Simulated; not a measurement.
Os3+, configuration [Kr] 4d10 4f14 5s2 5p5 5d5 6s1 (not the ground configuration).

Method: scalar-relativistic Kohn-Sham, PBEsol, spin-polarised, spherical densities, finite nucleus; open shells are filled with parallel spins first (spin-orbit coupling, left out, can overturn this in heavy ions); Fermi nuclear charge, rms radius 5.4126 fm; computed with a radial shooting solver on a logarithmic mesh with Libxc functionals.

Energy parts (hartree):
total: -17242.1296
kinetic: 19101.3914
electron-nucleus: -42632.2276
Hartree: 6620.9423
exchange-correlation: -332.2357

Orbitals (lengths in bohr, moments of r in powers of bohr; r(90%) holds 90 % of the orbital's charge):
| orbital | occ. | eigenvalue (hartree) | r(90%) | <r> |
|---|---|---|---|---|
| 1s up | 1 | -2714.215 | 0.0324 | 0.01774 |
| 1s down | 1 | -2714.209 | 0.0324 | 0.01774 |
| 2s up | 1 | -473.9006 | 0.116 | 0.07493 |
| 2s down | 1 | -473.8848 | 0.116 | 0.07493 |
| 2p up | 3 | -413.0055 | 0.110 | 0.06729 |
| 2p down | 3 | -412.9908 | 0.110 | 0.06728 |
| 3s up | 1 | -111.3305 | 0.284 | 0.1940 |
| 3s down | 1 | -111.3223 | 0.284 | 0.1940 |
| 3p up | 3 | -93.44182 | 0.291 | 0.1946 |
| 3p down | 3 | -93.43265 | 0.291 | 0.1946 |
| 3d up | 5 | -73.41416 | 0.273 | 0.1762 |
| 3d down | 5 | -73.40135 | 0.273 | 0.1762 |
| 4s up | 1 | -24.57132 | 0.620 | 0.4320 |
| 4s down | 1 | -24.55293 | 0.620 | 0.4320 |
| 4p up | 3 | -18.70086 | 0.667 | 0.4596 |
| 4p down | 3 | -18.68246 | 0.667 | 0.4595 |
| 4d up | 5 | -11.40436 | 0.732 | 0.4893 |
| 4d down | 5 | -11.38211 | 0.731 | 0.4887 |
| 5s up | 1 | -4.75522 | 1.43 | 1.000 |
| 5s down | 1 | -4.61216 | 1.42 | 0.9916 |
| 4f up | 7 | -3.29542 | 0.909 | 0.5564 |
| 4f down | 7 | -3.25865 | 0.896 | 0.5509 |
| 5p up | 3 | -3.24095 | 1.66 | 1.149 |
| 5p down | 2 | -3.06954 | 1.65 | 1.139 |
| 5d up | 5 | -1.49462 | 2.31 | 1.541 |
| 5d down | 0 | -1.30047 | 2.35 | 1.552 |
| 6s up | 1 | -1.23475 | 3.34 | 2.349 |
| 6s down | 0 | -1.08141 | 3.44 | 2.412 |

The highest occupied level is 6s up at -33.599 eV. The configuration is held as typed, so some empty levels lie below it. The density falls to 0.001 e/bohr^3 at r = 3.63 bohr. The electron density at the nucleus is 1.787e+06 e/bohr^3 (large components only). Spin moment in Bohr magnetons: 7.

Run time: the calculation behind this took 0.37 s of wall time on one thread (processor not recorded).
